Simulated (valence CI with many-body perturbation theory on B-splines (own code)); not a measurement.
# Questions on Fm⁹⁴⁺

Method: valence CI with perturbative core correlation (CI+MBPT): four valence electrons over a frozen Dirac-Fock core [He], a basis of 9 s, 9 p, 8 d, 6 f, 3 g, 1 h functions for each j, with the one-electron correlation potential Σ1 (screened to all orders), the two-electron term Σ2, the three-electron term Σ3, Breit, model QED; selected single and double excitations, second order for the rest, scaled by the run's own slope (own B-spline code, finite nucleus).

No measured spectrum was set against this ion. As an estimate, large intervals hold to a few tenths of a per cent, small ones and those within an open d or f shell to about a per cent.

Levels are named by their leading jj configuration (3d3/2^4 stands for four electrons in 3d with j = 3/2), which in mixed levels can hold well under half, so a name can repeat and another be missing.

Rates and lifetimes use the calculated energies. Strong lines usually hold to 10 to 20 %, long lifetimes can be off by a factor of two.

Problem. What is the ground level?

Solution. (2s^2 2p1/2^2) J=0, composition 67 % 2s2.2p2 3P + 33 % 2s2.2p2 1S.

Problem. How well does LS coupling describe the low levels?

Solution. Among the lowest 20 levels the leading LS term, summed over configurations, holds 69 % on average. For single configurations the figures are 69 % in LS and 100 % in jj coupling. Terms mix most in the J = 1 level at 6724 eV, where the leading one holds 32 %.

Problem. What are the static dipole polarisabilities of the lowest levels?

Solution. (2s^2 2p1/2^2) J=0 1.06e-05 bohr³, of which the core gives 4.54e-08.

Problem. Name the longest-lived excited levels whose lifetime is computed, and their main decay.

Solution. (2s^2 2p1/2 2p3/2) J=2 at 6093 eV lives 38.9 ps, mostly by E2 to (2s^2 2p1/2^2) J=0; (2s 2p1/2^2 2p3/2) J=2 at 6587 eV lives 13.2 ps, mostly by E1 to (2s^2 2p1/2 2p3/2) J=1.

Problem. Where does the other parity begin?

Solution. At (2s 2p1/2^2 2p3/2) J=2, 6587 eV.

Time and hardware: the run behind this took 14 s of wall time on one thread of Arm Neoverse V2. The host was shared with other jobs, which can slow a run.
